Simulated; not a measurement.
A geometry optimisation was started from the structure below. TiBr3 (intended: SMILES [Br][Ti]([Br])[Br]), positions of Ti1 and Br2 exchanged.

```xyz
4

Ti    -1.6518    -1.4594    -0.3657
Br    -0.2429     0.2334     0.4667
Br     0.0509     1.9091    -1.1615
Br     1.8438    -0.6831     1.0605
```
Charge 0, spin multiplicity 2.

### Question
What does the optimisation end at, by PBE0/def2-TZVP, unrestricted?

### Answer
After 17 energy evaluations the energy has fallen by 8.96 eV and the intended bonds are there. Against the start: No longer counted as bonds: Br2–Br3 (2.35 → 4.06 Å), Br2–Br4 (2.36 → 4.06 Å). Newly counted as bonds: Ti1–Br3 (3.86 → 2.34 Å), Ti1–Br4 (3.85 → 2.34 Å). The end point (D3h): minimum.

Final geometry:
```xyz
4

Ti     0.0002     0.0002     0.0001
Br    -1.4885     0.4756     1.7446
Br    -0.1935     1.1266    -2.0443
Br     1.6818    -1.6023     0.2996
```

At the end point <S²> = 0.76. The multiplicity was held at 2; other spin states were not compared, and one may lie lower. Bonds are judged by distance (1.2 times the sum of covalent radii, 1.32 for bridging hydrogen, 1.5 where pieces are held stiffly; atoms across a flat four-ring of two O, N, S or halogen bridges, and doubly bridged s-block atoms, are not joined).
